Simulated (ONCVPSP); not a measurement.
# Pseudopotential generation for Co: ONCV, PBE, scalar-relativistic.

| Quantity | Value |
| --- | --- |
| Element | cobalt |
| Generator | ONCVPSP 4.0.1 |
| Type | optimised norm-conserving Vanderbilt (ONCV) |
| Functional | PBE |
| Relativity | scalar-relativistic |
| Frozen core | [Ar] |
| Valence charge | 9 |
| Reference configuration | 3d7 (charge +2) |
| Partial waves | s scattering state at 0.42 Ha: rc 1.25 bohr, ncon 4, nbas 8, qcut 5.5 1/bohr, 1 projector; p scattering state at 0.42 Ha: rc 1.20 bohr, ncon 4, nbas 8, qcut 6.2 1/bohr, 1 projector; 3d: rc 1.40 bohr, ncon 4, nbas 9, qcut 10.4 1/bohr, 3 projectors, debl 1.9 Ha |
| Local potential | polynomial inside 0.85 bohr (lpopt 3, dvloc0 0 Ha) |
| Core correction | Teter function, fcfact 3, rcfact 1.35 |

Q: Is a potential produced?

A: No. ONCVPSP 4.0.1 stopped with "optimize: ERROR ps0norm > uunorm, code will stop": the continuity conditions at rc already need more norm inside rc than the all-electron wave has, so norm conservation cannot be met. It happened in the s channel.

The ONCVPSP run behind this lasted 0.26 s of wall time on one thread (processor not recorded).
